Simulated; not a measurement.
Reactions of CH₅FSeSn (`[CH3][SnH]([F])[SeH]`).

Calculated with an electronic-structure code (gas phase, PBE0-D4/def2-TZVP geometries, no zero-point term in ΔE). CCSD(T)/CBS adds triple-zeta CCSD(T) − MP2 to the extrapolated MP2 energy (def2 sets, frozen cores). This one scheme is used for every species, atoms too. For atomizations the MP2-based limit and the directly extrapolated one differ by several kJ/mol either way, and by 10 to 25 for some Ge, Se and Sn compounds, so smaller differences from it don't rank the levels. Functionals use def2-TZVPP. No spin–orbit coupling; open shells (•) take unrestricted orbitals. Spin–orbit coupling would lower the free atoms: a little for C, F; clearly for Se; strongly for Sn. Elements past krypton have def2 core potentials. For In, Se, Sn outer-core shells are correlated without core-valence functions, so the limit isn't a true one: a few kJ/mol of doubt a bond, and 10 to 20 or more in all where bonds break to atoms. Scalar relativity is left out up to krypton. Each species was taken in one conformer, which may not be the lowest.

| reaction | ωB97X-V (kJ/mol) | MP2/CBS(def2) (kJ/mol) | B2PLYP (kJ/mol) |
| --- | --- | --- | --- |
| `[CH3][SnH]([F])[SeH]` + `NBF` → `NB(F)[SeH]` + `[CH3][SnH2][F]` | 38 | 49 | 43 |
| `[CH3][SnH]([F])[SeH]` + `C=NC` → `C/N=C/[SeH]` + `[CH3][SnH2][F]` | 110 | 122 | 111 |
| `[CH3][SnH]([F])[SeH]` + `[SiH3][InH2]` → `[SiH3][InH][SeH]` + `[CH3][SnH2][F]` | -40 | -42 | -44 |
| `[CH3][SnH]([F])[SeH]` + HCl → `[CH3][SnH]([F])[Cl]` + H₂Se | -18 | -8 | -16 |
| `[CH3][SnH]([F])[SeH]` + CH₃SH → `C[S][SnH]([CH3])[F]` + H₂Se | 19 | 21 | 22 |
| `[CH3][SnH]([F])[SeH]` + `NBF` → `FB[SeH]` + `[CH3][SnH]([NH2])[F]` | 145 | 147 | 148 |
| `[CH3][SnH]([F])[SeH]` + `F[C](F)F`• → `[CH3][Sn]([F])[SeH]`• + `FC(F)F` | -147 | -157 | -159 |
| `[CH3][SnH]([F])[SeH]` → H• + `[CH3][Sn]([F])[SeH]`• | 320 | 316 | 304 |
| `[CH3][SnH]([F])[SeH]` + `CC(C)(C)N` → `[CH3][SnH]([F])[NH]C(C)(C)C` + H₂Se | 82 | 82 | 89 |
| `[CH3][SnH]([F])[SeH]` → C• + F• + 5 H• + Se• + Sn• | 2837 | 2869 | 2776 |

Task: Give the CCSD(T)/CBS values in the same order. (Estimate.)

Result: The calculation gave: 46, 120, -41, -11, 20, 145, -154, 325, 80, 2854 kJ/mol.

Largest T1 diagnostic: 0.015, for `[CH3][Sn]([F])[SeH]`•.

Wall times of runs on species here (2 to 22 atoms): PBE0-D4/def2-TZVPP single point (20 runs), 0.2 to 12 s each on 2 to 6 threads, plus one NVIDIA H100 GPU for 2 of the runs; wB97X-V/def2-TZVPP single point (20 runs), 0.6 to 31 s each on 2 to 6 threads, plus one NVIDIA H100 GPU for 2 of the runs; CCSD(T)/def2-TZVPP single point (20 runs), 0.25 s to 10 min each on 2 to 6 threads, plus one NVIDIA H100 GPU for 3 of the runs; PBE0-D4/def2-TZVP vibrational analysis (17 runs), 1.5 s to 5.1 min each on 2 to 4 threads, plus one NVIDIA H100 GPU for one of the runs. They ran on various AMD EPYC, Arm Neoverse and Intel Xeon processors (where recorded). Some hosts and some GPUs were shared, so the times are rough. The program was a development build.
